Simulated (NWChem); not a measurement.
```json
[
 {"": "A", "SMILES": "[ZrH3][NH2]", "formula": "ZrNH5", "geometry optimised at": "PBE0/def2-SVP"},
 {"": "B", "SMILES": "[O]=[Mo]([F])([F])([F])[Cl]", "formula": "MoOClF3", "geometry optimised at": "PBE0/def2-SVP"},
 {"": "C", "SMILES": "O=S(=O)(O)c1cscn1", "formula": "C3H3NO3S2", "geometry optimised at": "PBE-D3(BJ)/def2-SVP"},
 {"": "D", "SMILES": "[CH3][Ga]([AsH2])[AsH2]", "formula": "CH7As2Ga", "geometry optimised at": "PBE0/def2-SVP"}
]
```

Problem. Rank by dipole moment, lowest first, as NWChem gives it at KT2/def2-SVP; def2 core potentials past Kr. Flexible species stand in one conformer each, which need not be the lowest.

Solution. B (0.50 D), D (1.07 D), A (2.46 D), C (6.30 D)
